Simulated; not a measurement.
All-electron atom: Fm4+ in [Rn] 5f10.

All-electron calculation, Dirac Kohn-Sham, PBEsol, spin-unpolarised, spherical densities, finite nucleus; open shells are shared between the two j in proportion to 2j + 1; Fermi nuclear charge, rms radius 5.89 fm (estimated from 0.836 A^(1/3) + 0.57 fm). Program: a radial shooting solver on a logarithmic mesh with Libxc functionals.

Energy parts (eV):
| part | energy |
|---|---|
| total | -948854.20 |
| kinetic | 1221022.18 |
| electron-nucleus | -2500086.35 |
| Hartree | 345202.52 |
| exchange-correlation | -14992.55 |

Orbitals (lengths in bohr, moments of r in powers of bohr; <r^-3> diverges for s and p1/2; r(90%) holds 90 % of the orbital's charge):
orbital,occ.,eigenvalue (eV),<r^4>,r(90%),<r^2>,<r^-3>,small-component weight
1s1/2,2,-142141.5,1.243e-07,0.0225,0.0002053,-,1.55e-01
2s1/2,2,-27466.69,0.00001610,0.0789,0.002979,-,3.72e-02
2p1/2,2,-26609.20,8.910e-06,0.0677,0.002005,-,3.75e-02
2p3/2,4,-20766.17,0.00001968,0.0828,0.003160,48040,3.05e-02
3s1/2,2,-7148.028,0.0005717,0.192,0.01935,-,1.29e-02
3p1/2,2,-6745.800,0.0004752,0.184,0.01719,-,1.29e-02
3p3/2,4,-5370.452,0.0008440,0.212,0.02321,12370,1.08e-02
3d3/2,4,-4735.268,0.0005222,0.188,0.01723,2220,1.07e-02
3d5/2,6,-4470.901,0.0006115,0.196,0.01880,1619,1.03e-02
4s1/2,2,-1940.332,0.01114,0.400,0.08822,-,4.85e-03
4p1/2,2,-1752.383,0.01106,0.400,0.08692,-,4.75e-03
4p3/2,4,-1378.900,0.01840,0.454,0.1126,3417,3.95e-03
4d3/2,4,-1081.489,0.01838,0.456,0.1096,586.5,3.74e-03
4d5/2,6,-1015.164,0.02100,0.471,0.1174,414.8,3.55e-03
4f5/2,6,-623.1522,0.01953,0.464,0.1061,107.6,3.21e-03
4f7/2,8,-604.7252,0.02080,0.471,0.1097,99.52,3.13e-03
5s1/2,2,-482.5071,0.1807,0.799,0.3598,-,1.69e-03
5p1/2,2,-404.5585,0.2079,0.829,0.3827,-,1.59e-03
5p3/2,4,-307.3832,0.3496,0.944,0.4960,884.1,1.28e-03
5d3/2,4,-192.9293,0.5322,1.05,0.5968,130.6,1.07e-03
5d5/2,6,-178.4706,0.6183,1.09,0.6425,90.62,1.00e-03
6s1/2,2,-104.6444,3.985,1.74,1.676,-,4.29e-04
6p1/2,2,-80.4628,5.927,1.92,2.021,-,3.54e-04
6p3/2,4,-63.6505,10.93,2.24,2.745,146.0,2.61e-04
5f5/2,4.28571,-52.4092,2.802,1.58,1.222,13.51,5.74e-04
5f7/2,5.71429,-50.2029,3.130,1.63,1.288,12.17,5.49e-04
6d3/2,0,-36.0703,34.33,3.00,4.754,13.67,1.47e-04
6d5/2,0,-34.5779,39.83,3.11,5.133,9.367,1.36e-04
7s1/2,0,-33.9819,92.19,3.81,8.171,-,9.75e-05

The highest occupied level is 5f7/2 at -50.203 eV. For comparison, the ionisation energy in NIST's Atomic Spectra Database is 55 eV (theoretical). In exact Kohn-Sham theory the highest level is minus the ionisation energy, but local and semilocal functionals leave it too shallow, through self-interaction and a potential that decays too fast; potentials with the right tail come closer. The electron density at the nucleus is 1.216e+07 e/bohr^3. Summed over all electrons, <r^2> = 44.51 bohr^2, which gives a Langevin (diamagnetic) susceptibility term of -35.3 x 10^-6 cm^3/mol.

Beside tabulated values, note that spin-unpolarised runs miss the spin-polarisation part of the exchange energy of open shells.

The run behind this took 0.27 s of wall time on one thread of Arm Neoverse N1. The host was shared with other jobs, which can slow a run.
